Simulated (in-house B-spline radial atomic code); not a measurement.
What moves the levels of neutral rutherfordium ([Rn] 5f14 6d2 7s2)? Level of theory: Dirac-Hartree-Fock, average of configuration, Fermi nucleus of rms radius 5.95324 fm; calculated with an all-electron radial atomic-structure program (B-spline basis).

Baseline run (computed): total energy -38692.6861 hartree, 1s1/2 at -5808.991 hartree, 6d5/2 at -5.1198 eV with <r> = 2.83 bohr.

Scaling the speed of light c (a factor of 100 is close to the non-relativistic limit):

```csv
c/c0,ΔE (hartree),6d5/2 level (eV),6d5/2 <r> (bohr)
0.95,-724.16,-4.73964,2.919
0.98,-266.8,-4.97356,2.862
1.02,241.39,-5.25857,2.801
2,3526.2,-7.79503,2.45
100,4358,-8.6407,2.376
```

Changing the nucleus:

```
                                           nucleus  ΔE (eV)
         Gaussian nucleus of rms radius 5.95324 fm    -19.2
uniform spherical nucleus of rms radius 5.95324 fm     3.66
            Gaussian nucleus of rms radius 0.01 fm    -1780
             Fermi nucleus of rms radius 5.8342 fm    -45.4
             Fermi nucleus of rms radius 6.0723 fm     45.6
```

A larger nucleus binds the electrons less, roughly as the density at the nucleus times the change of the nuclear <r²>. At equal rms radius the shape enters only through higher moments. A radius of 0.01 fm is nearly a point.

Problem. The nuclear charge is raised by 0.1. What does the Hellmann-Feynman theorem predict for the energy, and what is found?

Solution. dE/dZ ≈ -Σ<1/r>, which is -996.02 at the start and -997.964 at the end; their mean times 0.1 is -99.699 hartree, and the two runs differ by -99.657 hartree. The gap comes from the finite nucleus, inside which the potential is weaker than 1/r.

Run times: 12 timed runs behind this took 1 to 3.2 s of wall time each (median 1.8 s), on one thread (processor not recorded).
